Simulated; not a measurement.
Input (CCSD(T)/def2-TZVPPD): A basis named .json is the Basis Set Exchange file of that set.

Input:
```yaml
crystal:
  periodic: [false, false, false]
  atoms:
    - {symbol: Pb, position_ang: [-0.00000000, -0.00000000, -1.11148383]}
    - {symbol: I, position_ang: [0.00000000, 0.00000000, 1.71965423]}
basis:
  gaussian:
    orbitals: def2-TZVPPD.json
total_charge: -1
magnetization: {spin_polarized: true, initial_magnetization: 2}
correlation: {method: ccsd_t, electrons: outside_noble_gas}
```

End of the output:

```
WARN dft: RAYON_NUM_THREADS=1 ignored (pool sized by the plan → 1); use --threads N
Functional definition: HF
integrals: 0.30 GiB planned
1082 factors; integrals over basis functions are off by at most 4.5e-4 eV
mean field: 0.61 GiB planned
mean field evaluation 1: about -13294.4034 eV, gradient 1.2e1 eV
mean field evaluation 2: about -13294.4158 eV, gradient 1.2e1 eV
mean field evaluation 4: about -13295.5134 eV, gradient 1.8e0 eV
mean field evaluation 8: about -13295.5909 eV, gradient 3.6e-1 eV
mean field evaluation 16: about -13295.5943 eV, gradient 1.2e-6 eV
mean field evaluation 32: about -13293.7400 eV, gradient 1.4e0 eV
mean field evaluation 64: about -13292.5777 eV, gradient 1.2e0 eV
mean field evaluation 96: about -13291.3635 eV, gradient 1.4e1 eV
mean field -13295.59427938 eV, -488.6040776898 hartree, gradient 1.2e-6 eV, S^2 2.015839; 1 other end points of the search recorded, 0 dependent functions left out
determinant -13295.59427938 eV, -488.6040776898 hartree, with singles and doubles -13301.55961805 eV, -488.8232998425 hartree
determinant -13293.90720341 eV, -488.5420787913 hartree, with singles and doubles -13299.95636560 eV, -488.7643814017 hartree
18 core orbitals not correlated
reference -13295.59427938 eV, -488.6040776898 hartree; 7, 5 occupied and 90, 92 virtual orbitals, 1082 factors
second order -5.36004800 eV of doubles, -0.00000000 eV of singles
coupled cluster: 0.60 GiB planned
cycle   1  -5.95002519 eV  change   -1.9e-1 eV  update   1.7e-2
cycle   2  -5.95983107 eV  change   -9.8e-3 eV  update   5.0e-3
cycle   3  -5.96092373 eV  change   -1.1e-3 eV  update   2.2e-3
cycle   4  -5.96159409 eV  change   -6.7e-4 eV  update   9.2e-4
cycle   5  -5.96170037 eV  change   -1.1e-4 eV  update   3.5e-4
cycle   6  -5.96171299 eV  change   -1.3e-5 eV  update   1.3e-4
cycle   7  -5.96171979 eV  change   -6.8e-6 eV  update   5.1e-5
cycle   8  -5.96172220 eV  change   -2.4e-6 eV  update   1.7e-5
cycle   9  -5.96172032 eV  change    1.9e-6 eV  update   5.8e-6
perturbative correction -0.25686334 eV, -0.0094395535 hartree
Total energy: -13301.81286304 eV, -488.8326064242 hartree
```
